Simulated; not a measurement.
Values are calculated unless marked as measured or tabulated.
Polarisability of the arsenic ion As5+, [Ar] 3d10, at imaginary frequency. Code: a radial shooting solver on a logarithmic mesh with Libxc functionals. Model: scalar-relativistic Kohn-Sham, LDA (Slater exchange, VWN5 correlation), spin-polarised, spherical densities, finite nucleus; Fermi nuclear charge, rms radius 4.0968 fm. Response by self-consistent Sternheimer equations with the Hartree and adiabatic LDA kernel, the relativistic mass of each level held fixed and spin-orbit coupling left out.

w (hartree),alpha1(iw) (bohr^3),alpha2(iw) (bohr^5)
0.00266,0.5641,0.6639
0.0143,0.5641,0.6639
0.0360,0.5640,0.6637
0.0697,0.5638,0.6632
0.118,0.5632,0.6618
0.186,0.5619,0.6587
0.280,0.5592,0.6524
0.413,0.5537,0.6397
0.605,0.5425,0.6159
0.892,0.5207,0.5735
1.35,0.4792,0.5058
2.12,0.4070,0.4110
3.59,0.2969,0.2929
6.94,0.1602,0.1590
17.5,0.04562,0.04438

Static values: alpha1 = 0.5641 bohr^3 (0.08359 angstrom^3; uncoupled 0.6711), alpha2 = 0.6639 bohr^5, alpha3 = 1.124 bohr^7. C6 = 0.9398, C8 = 4.932, triple-dipole C9 = 0.3671 atomic units. One-pole (London) frequency 4 C6 / (3 alpha1^2) = 3.938 hartree, against 3.953 for minus the highest occupied eigenvalue.

The calculation behind this took 0.53 s on one thread (processor not recorded).
